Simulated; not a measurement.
Consider the formal exchange of groups at a B–C bond: `C=CCB(C)F` + `CC(C)CCl` → `CB(F)CCl` + `C=CCC(C)C`.

Computed with an electronic-structure code on PBE0-D4/def2-TZVP structures; ΔE is electronic, products minus reactants. CCSD(T)/CBS is the MP2 limit (def2-TZVPP, def2-QZVPP) plus CCSD(T) − MP2 in def2-TZVPP, frozen cores. Functionals use def2-TZVPP. B3LYP here is the variant with VWN-RPA as its local correlation; programs differ in this. One conformer a species, not always the lowest.

Task: Is it downhill or uphill in electronic energy at CCSD(T)/CBS, and by how much? (Best estimate.)

Result: The calculation gave: Uphill: ΔE = +3.6 kcal/mol.

Task: What do these levels give: r2SCAN-D4, B3LYP-D4, ωB97X-V, B2PLYP, PBE, PBE0, B3LYP, MP2/def2-TZVPP, SCS-MP2/def2-TZVPP, HF/def2-QZVPP, MP2/def2-QZVPP, SCS-MP2/def2-QZVPP? (An estimate is asked.)

Result: Computed: r2SCAN-D4 4.1, B3LYP-D4 3.4, ωB97X-V 3.7, B2PLYP 3.8, PBE 4.2, PBE0 4.2, B3LYP 4.0, MP2/def2-TZVPP 3.6, SCS-MP2/def2-TZVPP 3.4, HF/def2-QZVPP 3.9, MP2/def2-QZVPP 3.8, SCS-MP2/def2-QZVPP 3.6 kcal/mol.

Largest T1 diagnostic among the species: 0.012.

Wall-clock times of runs on species here: PBE0-D4/def2-TZVP vibrational analysis (2 runs), 2.8 to 5 min each. They ran on 4 threads of Intel Xeon Platinum 8488C or Intel Xeon at 2.7 GHz. Shared hosts; development build.
